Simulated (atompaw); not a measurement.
## Building the PAW (atompaw) potential for neptunium (Np) (PBE, scalar-relativistic).

* Element: neptunium
* Generator: atompaw 4.2.0.5
* Type: PAW
* Functional: PBE
* Relativity: scalar-relativistic
* Frozen core: [Xe] 4f14 5d10
* Valence charge: 15
* Reference configuration: 5f3 6s2 6p6 6d2 7s2 7p0
* Partial waves: 6s (bound): rc 2.70 bohr; 7s (bound): rc 3.00 bohr; 6p (bound): rc 2.00 bohr; 7p (bound, empty): rc 3.00 bohr; 6d (bound): rc 3.00 bohr; 6d channel at 1.1 Ry: rc 3.00 bohr; 5f (bound): rc 1.10 bohr; 5f channel at 0.2 Ry: rc 1.10 bohr
* Local potential: bessel scheme, radius 2.80 bohr
* Core correction: smooth core density matched at 2.90 bohr
* Augmentation charge: gaussian compensation charge, radius 2.65 bohr; PAW radius 3.00 bohr; waves and projectors: custom polynom vanderbiltortho

All-electron outer shells of the reference configuration (PBE, scalar-relativistic, ld1.x):

```csv
shell,level (eV),outermost node (bohr),outermost maximum (bohr)
5p,-222.07,0.40,0.69
5d,-109.09,0.42,0.77
6s,-52.85,0.76,1.31
6p,-26.14,0.87,1.56
5f,-7.48,0.43,1.00
7s,-4.68,1.69,3.29
6d,-3.07,1.04,2.24
7p,-1.21,2.12,4.73
```

Results:

| Item | Value |
| --- | --- |
| Cutoffs needed | 100 Ry and 160 Ry (the cutoffs (Ry, on a coarse ladder) from which the occupation-weighted sum of valence levels, in a spherical-Bessel basis at the reference potential, stays within 10 and 1 mRy of its value at 400 Ry) |
| Ghost test | no extra level below or beside the all-electron valence levels (s, p, d, f tested) (spherical-Bessel basis up to 400 Ry, 20 bohr box) |
| Lowest eigenvalue of the overlap operator | 0.62 (p channel) |
| Overlap eigenvalues printed by atompaw (projector basis) | 0.235, 0.643, 0.654, 0.859, 14.5, 31.3, 44, 323 |
| Share of each valence orbital outside the PAW sphere | 6s 0 %, 7s 73 %, 6p 3 %, 7p 94 %, 6d 40 %, 5f 2 % |

Generation and tests took about 25 s on one core of a shared server CPU.
